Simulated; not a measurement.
Values are calculated unless marked as measured or tabulated.
Ionisation ladder of zirconium, from Zr to Zr12+. Each ion is in the ground configuration listed by NIST, and IE = E(next ion) - E(this ion). Level of theory: Dirac Kohn-Sham, PBE, spin-unpolarised, spherical densities, point nucleus; open shells fill j = l - 1/2 first (a radial shooting solver on a logarithmic mesh with Libxc functionals).

| species | configuration | E (hartree) | IE, Delta-SCF (eV) | -e(HOMO) (eV) | HOMO | IE, NIST (eV) | kind | error (eV) |
|---|---|---|---|---|---|---|---|---|
| Zr | [Kr] 4d2 5s2 | -3598.96165 | 7.123 | 3.641 | 4d3/2 | 6.634 | exp. | +0.489 |
| Zr+ | [Kr] 4d2 5s1 | -3598.69990 | 12.923 | 9.927 | 5s1/2 | 13.130 | exp. | -0.207 |
| Zr2+ | [Kr] 4d2 | -3598.22498 | 22.697 | 17.354 | 4d3/2 | 23.170 | semi-emp. | -0.473 |
| Zr3+ | [Kr] 4d1 | -3597.39087 | 34.325 | 28.291 | 4d3/2 | 34.418 | exp. | -0.093 |
| Zr4+ | [Kr] | -3596.12945 | 80.292 | 72.167 | 4p3/2 | 80.35 | semi-emp. | -0.056 |
| Zr5+ | [Ar] 3d10 4s2 4p5 | -3593.17878 | 96.986 | 88.531 | 4p3/2 | 96.38 | semi-emp. | +0.606 |
| Zr6+ | [Ar] 3d10 4s2 4p4 | -3589.61460 | 114.30 | 105.54 | 4p3/2 | 112 | theory | +2.3 |
| Zr7+ | [Ar] 3d10 4s2 4p3 | -3585.41426 | 132.16 | 123.14 | 4p3/2 | 133.7 | semi-emp. | -1.5 |
| Zr8+ | [Ar] 3d10 4s2 4p2 | -3580.55752 | 153.13 | 143.73 | 4p1/2 | 153 | theory | +0.1 |
| Zr9+ | [Ar] 3d10 4s2 4p1 | -3574.93005 | 172.20 | 162.60 | 4p1/2 | 172.02 | semi-emp. | +0.2 |
| Zr10+ | [Ar] 3d10 4s2 | -3568.60173 | 216.77 | 206.47 | 4s1/2 | 214.9 | semi-emp. | +1.9 |
| Zr11+ | [Ar] 3d10 4s1 | -3560.63555 | 237.72 | 227.15 | 4s1/2 | 236.25 | exp. | +1.5 |
| Zr12+ | [Ar] 3d10 | -3551.89966 | 426.91 | 403.44 | 3d5/2 | 426 | theory | +0.9 |

Reference values: NIST Atomic Spectra Database (exp. = measured, semi-emp. = semi-empirical, theory = theoretical value adopted there). Errors are taken from the NIST values before rounding. The ionisation energy per charge of the ion left behind rises most, in proportion, at Zr4+ ([Kr]), from 8.581 to 16.058 eV. Against the entries that are not theoretical the mean signed error is +0.4 % and the largest +7.4 %. Spin polarisation and multiplet splitting are left out, so open shells lie too high by an amount that depends on their filling.

Beside tabulated values, note that spin-unpolarised runs miss the spin-polarisation part of the exchange energy of open shells.

Cost: 14 timed runs behind this took 0.08 to 3.7 s of wall time each (median 0.11 s), on one thread (processor not recorded).
